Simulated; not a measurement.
Calculated with an electronic-structure code (gas phase, PBE0-D4/def2-TZVP geometries, no zero-point term in ΔE). CCSD(T)/CBS is the MP2 limit (def2-TZVPP, def2-QZVPP) plus CCSD(T) − MP2 in def2-TZVPP, frozen cores. Functionals use def2-TZVPP. For Ge outer-core shells are correlated without core-valence functions, which leaves a few kJ/mol of doubt a bond. Scalar relativity is left out up to krypton. One conformer a species, not always the lowest.

`B[CH](Cl)[GeH3]` + `OC(F)(F)F` → `FC(F)(F)[O][GeH3]` + `BCCl`  (ligand exchange at a Ge–C bond)

```json
{"level": "r2SCAN-D4", "ΔE (kJ/mol)": "-32.0"}
{"level": "PBE0-D4", "ΔE (kJ/mol)": "-26.4"}
{"level": "PBE0", "ΔE (kJ/mol)": "-28.8"}
{"level": "HF/def2-TZVPP", "ΔE (kJ/mol)": "-64.2"}
```

(1) What does CCSD(T)/CBS give? (Best estimate.)

Largest T1 diagnostic among the species: 0.012.

## Answers

(1) The program gave: -29.4 kJ/mol. The listed levels differ from it by -2.6, 3.0, 0.6, -34.8 kJ/mol.

In def2-TZVPP, CCSD(T) changes the Hartree–Fock value by +32.2 kJ/mol (the triples alone add +4.4 kJ/mol) and MP2 changes it by +35.6 kJ/mol. The D4 term adds +4.6 kJ/mol with B3LYP and +2.3 kJ/mol with PBE0; it sums over pairs of atoms, weighted by their polarisabilities, and B3LYP, whose exchange is more repulsive, gets the larger term. From PBE to PBE0 (25 % exact exchange), in def2-TZVPP and without D4, ΔE moves by −3.4 kJ/mol.

B3LYP here is the variant with VWN-RPA as its local correlation; programs differ in this.

CCSD(T)/CBS has its own doubt, a few kJ/mol and more with outer-core shells, so smaller differences from it don't rank the levels.

Wall times of runs on species here (6 to 10 atoms): PBE0-D4/def2-TZVPP single point (4 runs), 1.6 to 3.6 s each; MP2/def2-QZVPP single point (4 runs), 8.5 to 28 s each; PBE0-D4/def2-TZVP relaxation (4 runs), 13 to 54 s each; CCSD(T)/def2-TZVPP single point (4 runs), 17 s to 6.7 min each. They ran on 2 to 4 threads of Arm Neoverse V1 or Arm Neoverse V2 (where recorded). Some hosts were shared, so the times are rough. The program was a development build.
